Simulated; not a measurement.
Task: The mean radii <r> (bohr) of the occupied orbitals of an atom or ion are listed with their occupations. Method: scalar-relativistic Kohn-Sham, exchange-only r2SCAN, spin-polarised, spherical densities, finite nucleus; meta-GGA in the generalised Kohn-Sham scheme; Fermi nuclear charge, rms radius of each element as measured or else 0.836 A^(1/3) + 0.57 fm; computed with a radial shooting solver on a logarithmic mesh with Libxc functionals.

orbital  occ.       <r>
1s up       1  0.009467
1s down     1  0.009467
2s down     1   0.03978
2s up       1   0.03978
2p up       3   0.04059
2p down     3   0.04059
3s up       1    0.1041
3s down     1    0.1041
3p up       3    0.1145
3p down     3    0.1145
3d up       5    0.1060
3d down     5    0.1060
4s up       1    0.2221
4s down     1    0.2221
4p up       3    0.2507
4p down     3    0.2507
4d up       5    0.2593
4d down     5    0.2593
4f up       7    0.2459
4f down     7    0.2459
5s up       1    0.4387
5s down     1    0.4387
5p up       3    0.5089
5p down     3    0.5089
5d up       5    0.5720
5d down     5    0.5720
6s up       1    0.8872
6s down     1    0.8875
5f up       7    0.6725
5f down     7    0.6725
6p down     3     1.111
6p up       3     1.111
6d up       5     1.558
6d down     5     1.530
7s up       1     2.218
7s down     1     2.127
7p up       2     3.636

Name the element and its charge. Open shells, if any, are filled with parallel spins first.

Result: Z = 114, flerovium, charge 0: Fl in [Rn] 5f14 6d10 7s2 7p2. The 1s radius gives Z: for a bare nucleus <r> = (2 gamma + 1)/(2Z) with gamma = sqrt(1 - (Z/c)^2), 0.009254 bohr for Z = 114, and screening makes it slightly larger (0.009467 here). The occupations add up to 114, and the charge is Z minus that.

The calculation behind this took 0.38 s (wall time) on one thread (processor not recorded).
